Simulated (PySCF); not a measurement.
PySCF input (CCSD(T)/cc-pVDZ):

```python
from pyscf import gto, scf, mp, cc as ccmod

mol = gto.M(
    atom='''
    Si   -0.04756189   -0.95901857    0.27984017
    Cl    1.73900744    0.36591280   -0.03557094
    Cl   -1.69804253    0.50996005   -0.12608197
    H    -0.03053696   -1.46357839   -1.16966282
    ''',
    basis='cc-pvdz',
    charge=-1,
    spin=0,
    verbose=4,
)

mf = scf.RHF(mol)
mf.conv_tol = 1e-10
mf.max_cycle = 100
mf.kernel()
mp2 = mp.MP2(mf, frozen=15).run()
cc = ccmod.CCSD(mf, frozen=15)
cc.max_cycle = 100
cc.kernel()
et = cc.ccsd_t()
print(f'E(CCSD(T)) = {cc.e_tot + et:.9f}')
```

Output:

```
PySCF version 2.14.0

[INPUT] verbose = 4
[INPUT] num. atoms = 4
[INPUT] num. electrons = 50
[INPUT] charge = -1
[INPUT] spin (= nelec alpha-beta = 2S) = 0
[INPUT] symmetry False subgroup None
[INPUT] Mole.unit = angstrom
[INPUT] Symbol           X                Y                Z      unit          X                Y                Z       unit  Magmom
[INPUT]  1 Si    -0.047561890000  -0.959018570000   0.279840170000 AA   -0.089878946067  -1.812282445672   0.528821279952 Bohr   0.0
[INPUT]  2 Cl     1.739007440000   0.365912800000  -0.035570940000 AA    3.286247790181   0.691474977473  -0.067219334593 Bohr   0.0
[INPUT]  3 Cl    -1.698042530000   0.509960050000  -0.126081970000 AA   -3.208835329564   0.963684828970  -0.238260392546 Bohr   0.0
[INPUT]  4 H     -0.030536960000  -1.463578390000  -1.169662820000 AA   -0.057706491077  -2.765762318932  -2.210342387886 Bohr   0.0

nuclear repulsion = 167.849209292432
number of shells = 18
number of NR pGTOs = 130
number of NR cGTOs = 59
basis = cc-pvdz
ecp = {}

******** <class 'pyscf.scf.hf.RHF'> ********
method = RHF
initial guess = minao
damping factor = 0
level_shift factor = 0
DIIS = <class 'pyscf.scf.diis.CDIIS'>
diis_start_cycle = 1
diis_space = 8
diis_damp = 0
SCF conv_tol = 1e-10
SCF conv_tol_grad = None
SCF max_cycles = 100
direct_scf = True
direct_scf_tol = 1e-13
Set gradient conv threshold to 1e-05
Initial guess from minao.
init E= -1208.34530673164
  HOMO = -0.193041168630572  LUMO = 0.0595794712291555  gap/eV = 6.87416
cycle= 1 E= -1208.59352448827  delta_E= -0.248  |g|= 0.32  |ddm|= 1.62
  HOMO = -0.124202562021445  LUMO = 0.291105079187809  gap/eV = 11.30110
cycle= 2 E= -1208.6261381678  delta_E= -0.0326  |g|= 0.128  |ddm|= 0.531
  HOMO = -0.115431373719363  LUMO = 0.306663998877462  gap/eV = 11.48580
cycle= 3 E= -1208.63151987827  delta_E= -0.00538  |g|= 0.0226  |ddm|= 0.155
  HOMO = -0.119346238680486  LUMO = 0.306062375748079  gap/eV = 11.57596
cycle= 4 E= -1208.63205609516  delta_E= -0.000536  |g|= 0.00608  |ddm|= 0.0839
  HOMO = -0.117998178758282  LUMO = 0.307481475645786  gap/eV = 11.57789
cycle= 5 E= -1208.6320997077  delta_E= -4.36e-05  |g|= 0.00236  |ddm|= 0.0238
  HOMO = -0.118133704914383  LUMO = 0.30729966656529  gap/eV = 11.57663
cycle= 6 E= -1208.63210686232  delta_E= -7.15e-06  |g|= 0.000628  |ddm|= 0.0108
  HOMO = -0.118086607827739  LUMO = 0.307343937743993  gap/eV = 11.57655
cycle= 7 E= -1208.63210742472  delta_E= -5.62e-07  |g|= 0.000142  |ddm|= 0.00303
  HOMO = -0.118075845371797  LUMO = 0.307343209858409  gap/eV = 11.57624
cycle= 8 E= -1208.63210745022  delta_E= -2.55e-08  |g|= 3.73e-05  |ddm|= 0.000645
  HOMO = -0.118076761422981  LUMO = 0.30734222175006  gap/eV = 11.57624
cycle= 9 E= -1208.63210745183  delta_E= -1.61e-09  |g|= 9.99e-06  |ddm|= 0.00017
  HOMO = -0.118077002740811  LUMO = 0.307342214016677  gap/eV = 11.57625
cycle= 10 E= -1208.63210745194  delta_E= -1.14e-10  |g|= 1.81e-06  |ddm|= 4.36e-05
  HOMO = -0.118077105097242  LUMO = 0.307342254012962  gap/eV = 11.57625
cycle= 11 E= -1208.63210745195  delta_E= -6.37e-12  |g|= 3.73e-07  |ddm|= 5.68e-06
  HOMO = -0.118077135834663  LUMO = 0.307342229716933  gap/eV = 11.57625
Extra cycle  E= -1208.63210745195  delta_E= 3.41e-12  |g|= 1.52e-07  |ddm|= 7.28e-07
converged SCF energy = -1208.63210745195

******** <class 'pyscf.mp.mp2.RMP2'> ********
nocc = 10, nmo = 44
frozen orbitals 15
E(RMP2) = -1208.99422790718  E_corr = -0.362120455237624
E(SCS-RMP2) = -1208.98695694888  E_corr = -0.354849496935085
E_corr(same-spin) = -0.0919558261731508
E_corr(oppo-spin) = -0.270164629064473

******** <class 'pyscf.cc.ccsd.CCSD'> ********
CC2 = 0
CCSD nocc = 10, nmo = 44
frozen orbitals 15
max_cycle = 100
direct = 0
conv_tol = 1e-07
conv_tol_normt = 1e-05
diis_space = 6
diis_start_cycle = 0
diis_start_energy_diff = 1e+09
Init t2, MP2 energy = -1208.9942279084  E_corr(MP2) -0.362120456449277
Init E_corr(CCSD) = -0.362120456449294
cycle = 1  E_corr(CCSD) = -0.390592441420982  dE = -0.028471985  norm(t1,t2) = 0.0518517
cycle = 2  E_corr(CCSD) = -0.398032539975788  dE = -0.00744009855  norm(t1,t2) = 0.0175115
cycle = 3  E_corr(CCSD) = -0.400649646816645  dE = -0.00261710684  norm(t1,t2) = 0.0077842
cycle = 4  E_corr(CCSD) = -0.401208957151034  dE = -0.000559310334  norm(t1,t2) = 0.00221188
cycle = 5  E_corr(CCSD) = -0.40107743057074  dE = 0.00013152658  norm(t1,t2) = 0.000737319
cycle = 6  E_corr(CCSD) = -0.401074943343335  dE = 2.48722741e-06  norm(t1,t2) = 0.000196843
cycle = 7  E_corr(CCSD) = -0.40108130004032  dE = -6.35669698e-06  norm(t1,t2) = 8.80239e-05
cycle = 8  E_corr(CCSD) = -0.401082178346735  dE = -8.78306415e-07  norm(t1,t2) = 2.78102e-05
cycle = 9  E_corr(CCSD) = -0.401081953929185  dE = 2.2441755e-07  norm(t1,t2) = 1.24378e-05
cycle = 10  E_corr(CCSD) = -0.401081661056857  dE = 2.92872328e-07  norm(t1,t2) = 3.67199e-06
cycle = 11  E_corr(CCSD) = -0.401081486451729  dE = 1.74605128e-07  norm(t1,t2) = 1.58286e-06
cycle = 12  E_corr(CCSD) = -0.40108145492622  dE = 3.15255089e-08  norm(t1,t2) = 4.95399e-07
CCSD converged
E(CCSD) = -1209.033188906873  E_corr = -0.4010814549262201
CCSD(T) correction = -0.00853624021841419
E(CCSD(T)) = -1209.041725147
```

It need not be the lowest isomer of its formula. Whether it binds its extra electron was not tested at this geometry.
